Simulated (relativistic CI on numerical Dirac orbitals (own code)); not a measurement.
## Calculated levels, Am⁴⁺

Calculated at this level of theory: Dirac-Coulomb-Breit CI, KLI orbitals optimised for each configuration, QED by a radiative potential, valence Slater integrals scaled by 0.85, P86 correlation energy added to each configuration (own radial code, finite nucleus).

CI space (outside the closed core [Rn]): 5f⁵, 5f⁴6d, 5f⁴7s, 5f⁴7p, 5f⁴8s, 5f⁴8p, 5f³7s². Levels of other configurations are missing.

| No. | Configuration | Term | J | E (eV) | % | Landé g | jj configuration (%) |
| --- | --- | --- | --- | --- | --- | --- | --- |
| 41 | 5f⁵ | ⁴F° | 7/2 | 3.9746 | 41 | 1.096 | 5f5/2^2 5f7/2^3 (48) |
| 42 | 5f⁵ | ⁴H° | 9/2 | 4.0021 | 35 | 1.027 | 5f5/2^2 5f7/2^3 (50) |
| 43 | 5f⁵ | ⁴G° | 7/2 | 4.0273 | 59 | 1.048 | 5f5/2^3 5f7/2^2 (47) |
| 44 | 5f⁵ | ⁴K° | 17/2 | 4.0731 | 56 | 1.100 | 5f5/2^2 5f7/2^3 (87) |
| 45 | 5f⁵ | ⁴G° | 5/2 | 4.1110 | 77 | 0.671 | 5f5/2^2 5f7/2^3 (51) |
| 46 | 5f⁵ | ²H° | 11/2 | 4.2251 | 29 | 1.111 | 5f5/2^3 5f7/2^2 (48) |
| 47 | 5f⁵ | ²P° | 3/2 | 4.2583 | 35 | 1.608 | 5f5/2^3 5f7/2^2 (58) |
| 48 | 5f⁵ | ⁴G° | 11/2 | 4.2770 | 43 | 1.170 | 5f5/2^2 5f7/2^3 (35) |
| 49 | 5f⁵ | ⁴K° | 15/2 | 4.3032 | 56 | 1.051 | 5f5/2^2 5f7/2^3 (94) |
| 50 | 5f⁵ | ⁶P° | 7/2 | 4.3297 | 53 | 1.519 | 5f5/2^3 5f7/2^2 (41) |
| 51 | 5f⁵ | ⁴F° | 9/2 | 4.3351 | 51 | 1.119 | 5f5/2^3 5f7/2^2 (68) |
| 52 | 5f⁵ | ⁴L° | 19/2 | 4.3762 | 32 | 1.083 | 5f5/2^2 5f7/2^3 (76) |
| 53 | 5f⁵ | ⁴P° | 1/2 | 4.3849 | 69 | 1.838 | 5f5/2^2 5f7/2^3 (82) |
| 54 | 5f⁵ | ⁴G° | 9/2 | 4.4748 | 53 | 1.062 | 5f5/2^3 5f7/2^2 (51) |
| 55 | 5f⁵ | ⁴I° | 15/2 | 4.4983 | 42 | 1.086 | 5f5/2^3 5f7/2^2 (69) |
| 56 | 5f⁵ | ⁴F° | 5/2 | 4.5536 | 38 | 1.115 | 5f5/2^3 5f7/2^2 (52) |
| 57 | 5f⁵ | ⁴F° | 3/2 | 4.5683 | 37 | 0.837 | 5f5/2^3 5f7/2^2 (39) |
| 58 | 5f⁵ | ⁴F° | 9/2 | 4.5922 | 45 | 1.180 | 5f5/2^2 5f7/2^3 (52) |
| 59 | 5f⁵ | ²N° | 19/2 | 4.6316 | 63 | 1.026 | 5f5/2^2 5f7/2^3 (86) |
| 60 | 5f⁵ | ⁴G° | 5/2 | 4.6347 | 32 | 0.955 | 5f5/2^4 5f7/2 (30) |
| 61 | 5f⁵ | ²O° | 21/2 | 4.6758 | 53 | 1.029 | 5f5/2^2 5f7/2^3 (58) |
| 62 | 5f⁵ | ⁴I° | 11/2 | 4.7024 | 55 | 1.023 | 5f5/2^3 5f7/2^2 (47) |
| 63 | 5f⁵ | ⁴F° | 7/2 | 4.8040 | 54 | 1.204 | 5f5/2^2 5f7/2^3 (67) |
| 64 | 5f⁵ | ²M° | 17/2 | 4.8308 | 62 | 1.000 | 5f5/2^2 5f7/2^3 (83) |
| 65 | 5f⁵ | ⁴I° | 15/2 | 4.8502 | 38 | 1.077 | 5f5/2 5f7/2^4 (49) |
| 66 | 5f⁵ | ²H° | 9/2 | 4.8608 | 39 | 0.994 | 5f5/2^2 5f7/2^3 (49) |
| 67 | 5f⁵ | ⁴H° | 13/2 | 4.8962 | 38 | 1.069 | 5f5/2^2 5f7/2^3 (62) |
| 68 | 5f⁵ | ²K° | 13/2 | 4.9913 | 47 | 1.006 | 5f5/2^2 5f7/2^3 (48) |
| 69 | 5f⁵ | ⁴F° | 5/2 | 5.0001 | 31 | 0.982 | 5f5/2^3 5f7/2^2 (42) |
| 70 | 5f⁵ | ⁴P° | 5/2 | 5.0305 | 46 | 1.458 | 5f5/2^2 5f7/2^3 (65) |
| 71 | 5f⁵ | ²I° | 11/2 | 5.0427 | 28 | 1.042 | 5f5/2^2 5f7/2^3 (41) |
| 72 | 5f⁵ | ⁴G° | 7/2 | 5.1647 | 39 | 1.047 | 5f5/2^3 5f7/2^2 (42) |
| 73 | 5f⁵ | ²I° | 13/2 | 5.1941 | 36 | 1.078 | 5f5/2^3 5f7/2^2 (49) |
| 74 | 5f⁵ | ⁴H° | 7/2 | 5.2274 | 46 | 0.842 | 5f5/2^3 5f7/2^2 (52) |
| 75 | 5f⁵ | ²I° | 11/2 | 5.2296 | 24 | 1.029 | 5f5/2^3 5f7/2^2 (53) |
| 76 | 5f⁵ | ⁴F° | 3/2 | 5.3410 | 23 | 1.190 | 5f5/2^2 5f7/2^3 (59) |
| 77 | 5f⁵ | ²I° | 11/2 | 5.3799 | 35 | 1.036 | 5f5/2^2 5f7/2^3 (46) |
| 78 | 5f⁵ | ²L° | 17/2 | 5.4055 | 46 | 1.090 | 5f5/2 5f7/2^4 (79) |
| 79 | 5f⁵ | ⁴D° | 1/2 | 5.4380 | 38 | 1.018 | 5f5/2 5f7/2^4 (61) |
| 80 | 5f⁵ | ²F° | 7/2 | 5.4584 | 54 | 1.057 | 5f5/2^2 5f7/2^3 (74) |
| 81 | 5f⁵ | ²O° | 23/2 | 5.4771 | 100 | 1.043 | 5f5/2^2 5f7/2^3 (100) |
| 82 | 5f⁵ | ⁴G° | 9/2 | 5.4938 | 47 | 1.058 | 5f5/2^2 5f7/2^3 (53) |
| 83 | 5f⁵ | ²L° | 15/2 | 5.5294 | 47 | 1.063 | 5f5/2^2 5f7/2^3 (74) |
| 84 | 5f⁵ | ⁴I° | 13/2 | 5.5682 | 41 | 1.048 | 5f5/2^2 5f7/2^3 (71) |
| 85 | 5f⁵ | ²D° | 3/2 | 5.5761 | 39 | 1.199 | 5f5/2^2 5f7/2^3 (57) |

Energies count from the lowest computed level; ° marks odd parity. Filled j subshells are mostly left out of the jj labels.

The mean weight of the leading LS term, summed over parents, in these 45 levels is 46 %, and that of the leading jj configuration (from the same eigenvectors) 59 %, so jj coupling describes them better and the LS labels are nominal.

At this charge configurations can still be misplaced by up to about 7 % of their energy. Levels and lines within the n = 5 or 6 shells can be off by up to 10 % or somewhat more, and those that change n by about 2 %, since core polarisation is missing.

LS names give the leading component of a level, which can be under half, so a name can repeat, a term be missing and a line seem to break the LS rules.

Timing: the calculation behind this took 2.3 s of wall time on one thread (processor not recorded).
